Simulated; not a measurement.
`C[CH](C)[Cd][OH]`. Total charge 0; spin multiplicity 1. Cd: def2 effective core potential. The geometry is a stationary point of PBE0-D4/def2-TZVP. It is one conformer, not always the lowest.

```xyz
13

C    -0.397   -1.535   -0.097
C     0.096   -0.235    0.522
C     1.573   -0.007    0.233
Cd   -1.090    1.419   -0.062
O    -2.230    2.982   -0.482
H    -1.438   -1.752    0.155
H    -0.317   -1.525   -1.188
H     0.208   -2.381    0.256
H    -0.041   -0.293    1.607
H     1.963    0.888    0.725
H     1.769    0.094   -0.839
H     2.169   -0.860    0.585
H    -2.266    3.204   -1.415
```

Q: What is the dipole moment at B3LYP/def2-TZVPP? (An estimate is asked.)

A: the program gave: 2.43 D, with components (1.48, -1.82, -0.60) D in this frame, pointing from negative to positive charge.

Q: And with PBE, r2SCAN, ωB97M-V? (An estimate is asked.)

A: the program gave: PBE 2.32 D, r2SCAN 2.39 D, ωB97M-V 2.29 D.

Q: Give the Mulliken charges with B3LYP, r2SCAN, ωB97M-V in def2-TZVPP. (Best estimate.)

A: The calculation gave: 
| atom | B3LYP | r2SCAN | ωB97M-V |
| --- | --- | --- | --- |
| C1 | -0.27 | -0.17 | -0.33 |
| C2 | -0.13 | -0.09 | -0.26 |
| C3 | -0.27 | -0.17 | -0.33 |
| Cd4 | 0.58 | 0.57 | 0.66 |
| O5 | -0.62 | -0.64 | -0.63 |
| H6 | 0.09 | 0.05 | 0.11 |
| H7 | 0.08 | 0.05 | 0.11 |
| H8 | 0.07 | 0.04 | 0.10 |
| H9 | 0.08 | 0.04 | 0.12 |
| H10 | 0.09 | 0.05 | 0.11 |
| H11 | 0.08 | 0.05 | 0.11 |
| H12 | 0.07 | 0.04 | 0.10 |
| H13 | 0.17 | 0.19 | 0.16 |

B3LYP here is the variant with VWN-RPA as its local correlation; programs differ in this.

Wall-clock times of runs on this molecule (13 atoms): PBE0-D4/def2-TZVPP single point, 3.3 s; B97M-V/def2-TZVPP single point, 12 s; wB97M-V/def2-TZVPP single point, 14 s; PBE0-D4/def2-TZVP relaxation, 25 s; PBE0-D4/def2-TZVP vibrational analysis, 3.1 min. They ran on 4 threads of Arm Neoverse V2. The hosts were shared, so the times are rough. The program was a development build.
